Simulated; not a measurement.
Reactions of CH₂F₂SSi, SMILES `F[Si]1(F)CS1`.

Program: an electronic-structure code. Geometries: PBE0-D4/def2-TZVP. ΔE: electronic, gas phase. CCSD(T)/CBS adds triple-zeta CCSD(T) − MP2 to the extrapolated MP2 energy (def2 sets, frozen cores). This one scheme is used for every species. DFT in def2-TZVPP. For Ge outer-core shells are correlated without core-valence functions, which leaves a few kJ/mol of doubt a bond. Scalar relativity is left out up to krypton. Each species was taken in one conformer, which may not be the lowest.

```
                                                                                       reaction  CCSD/CBS(def2) (kJ/mol)  PBE0-D4 (kJ/mol)  CCSD(T)/CBS(def2) (kJ/mol)
                                                    `F[Si]1(F)CS1` + NH₃ → `N[Si]1(F)CS1` + H–F                       65                61                          64
                                                    `F[Si]1(F)CS1` + H₂O → `O[Si]1(F)CS1` + H–F                       30                27                          29
                                `F[Si]1(F)CS1` + `BC(F)[SiH3]` → `F[Si]1([SiH3])CS1` + `BC(F)F`                      196               178                         196
                        `F[Si]1(F)CS1` + `[GeH3][SiH]1CO1` → `F[Si]1([GeH3])CS1` + `F[SiH]1CO1`                      -14               -14                         -14
                                  `F[Si]1(F)CS1` + `C[SiH]1CO1` → `C[Si]1(F)CS1` + `F[SiH]1CO1`                      -14               -14                         -14
`F[Si]1(F)CS1` + `[SiH3][Ge]([Cl])([Cl])[Cl]` → `F[Si]1([SiH3])CS1` + `[F][Ge]([Cl])([Cl])[Cl]`                      107                95                         105
                                                           `F[Si]1(F)CS1` → `F[C@H]1S[Si@@H]1F`                      236               218                         233
                                              `F[Si]1(F)CS1` + SiH₄ → `F[Si]1([SiH3])CS1` + H–F                      129               110                         124
                                                    `F[Si]1(F)CS1` + CH₄ → `C[Si]1(F)CS1` + H–F                      126               117                         124
                                          `F[Si]1(F)CS1` + `CC(N)F` → `N[Si]1(F)CS1` + `CC(F)F`                       77                70                          78
```

Largest T1 diagnostic: 0.014, for `[GeH3][SiH]1CO1`.

Wall-clock times of runs on species here (2 to 10 atoms): PBE0-D4/def2-TZVPP single point (21 runs), 0.15 to 5.5 s each; PBE0-D4/def2-TZVP relaxation (21 runs), 0.76 to 55 s each; CCSD(T)/def2-TZVPP single point (21 runs), 0.25 s to 4.2 min each; PBE0-D4/def2-TZVP vibrational analysis (17 runs), 0.8 s to 4.1 min each. They ran on 2 to 4 threads of various AMD EPYC, Arm Neoverse and Intel Xeon processors (where recorded). Some hosts were shared, so the times are rough. The program was a development build.
